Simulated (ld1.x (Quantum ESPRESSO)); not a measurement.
Scattering properties, PAW potential for thulium (Tm)

ld1.x (Quantum ESPRESSO) 7.5 input, shortened:

```
&input
   title='Tm', zed=69., rel=0, dft='PBE', iswitch=3,
   config='[Xe] 4f13 5d0 6s2 6p0'
 /
 &inputp
   pseudotype=3, lpaw=.true., tm=.true., lloc=-1, rcloc=1.40,
   nlcc=.false.,
   which_augfun='BESSEL', rmatch_augfun=0.80
 /
8
5S  1  0   2.00   0.00  1.75  2.10  0.0
6S  2  0   2.00   0.00  1.75  2.10  0.0
5P  2  1   6.00   0.00  2.85  3.20  0.0
6P  3  1   0.00   0.00  2.85  3.20  0.0
5D  3  2   0.00   0.00  2.55  3.35  0.0
5D  3  2   0.00   0.30  2.55  3.35  0.0
4F  4  3  13.00   0.00  0.75  1.05  0.0
4F  4  3   0.00   0.35  0.75  1.05  0.0
 &test
   configts(1)='4f13 5s2 5p6 5d0 6s2 6p0'
 /
```

The phase is arctan(r·u′/u) with u = r·R(r), unwrapped; energies in Ry, scanned from -5 to 5 Ry. A pole is an energy at which the radial function vanishes at the test radius. The pseudo phase is shifted by a multiple of π to meet the all-electron one at the reference energy, and phase errors are pseudo minus all-electron; the curves can meet again beyond the range given. Levels narrower than the energy grid can be missing from the lists of poles. Where the grid stepped over a known ghost or core level, its pole and its step of π were put in at the level’s energy. n/a: not evaluated, since a narrow level or a reset projector energy made the automatic matching unsafe.

```csv
channel,radius (bohr),reference energy (Ry),"poles, all-electron","poles, pseudo",unbroken range about the reference energy with phases within 0.05 rad,phase error 1 Ry above the reference energy (rad)
s,3.66,-0.26,0.95,"-1.10, 0.95",n/a,n/a
p,3.66,-0.10,"-1.87, 1.68","-1.86, -0.83, 0.90",-0.5 to 0.1,-0.209
d,3.66,-0.11,"0.21, 3.26","-1.45, 0.21, 3.64",-1.4 to 1.3,+0.003
f,3.66,-0.55,2.23,2.23,n/a,n/a
```

Note: ghost states, extra bound levels that the all-electron valence spectrum of the same l lacks: d at -19.7 eV, s at -14.9 eV (p not tested). A true bound ghost makes a file unfit for plane-wave use. Its overlap operator is not positive definite in a basis up to 400 Ry (lowest eigenvalue p -1.15), so the file is unfit for use: the generalised eigenproblem breaks down once the basis is large enough, and its test numbers describe a broken file.

Phases in the s channel:

| E (Ry) | all-electron | pseudo |
| --- | --- | --- |
| -5.00 | 1.440 | 4.582 |
| -4.74 | 1.436 | 4.578 |
| -4.48 | 1.432 | 4.573 |
| -4.22 | 1.427 | 4.568 |
| -3.96 | 1.421 | 4.562 |
| -3.70 | 1.413 | 4.554 |
| -3.44 | 1.399 | 4.541 |
| -3.18 | -1.726 | 1.416 |
| -2.92 | -1.744 | 1.397 |
| -2.66 | -1.757 | 1.385 |
| -2.40 | -1.770 | 1.371 |
| -2.14 | -1.787 | 1.355 |
| -1.88 | -1.807 | 1.334 |
| -1.62 | -1.835 | 1.307 |
| -1.36 | -1.873 | 1.269 |
| -1.10 | -1.931 | 1.211 |
| -0.84 | -2.031 | -2.031 |
| -0.58 | -2.249 | -2.249 |
| -0.32 | -2.885 | -2.885 |
| -0.06 | -3.962 | -3.962 |
| 0.20 | -4.402 | -4.402 |
| 0.46 | -4.570 | -4.570 |
| 0.72 | -4.660 | -4.659 |
| 0.98 | -4.719 | -4.718 |
| 1.24 | -4.766 | -4.765 |
| 1.50 | -4.809 | -4.808 |
| 1.76 | -4.854 | -4.854 |
| 2.02 | -4.910 | -4.909 |
| 2.28 | -4.992 | -4.989 |
| 2.54 | -5.136 | -5.130 |
| 2.80 | -5.481 | -5.459 |
| 3.06 | -6.429 | -6.370 |
| 3.32 | -7.231 | -7.204 |
| 3.58 | -7.508 | -7.495 |
| 3.84 | -7.630 | -7.622 |
| 4.10 | -7.698 | -7.692 |
| 4.36 | -7.743 | -7.738 |
| 4.62 | -7.775 | -7.771 |
| 4.88 | -7.800 | -7.796 |

Cost: the run behind this took 1.7 s of wall time on one thread (processor not recorded).
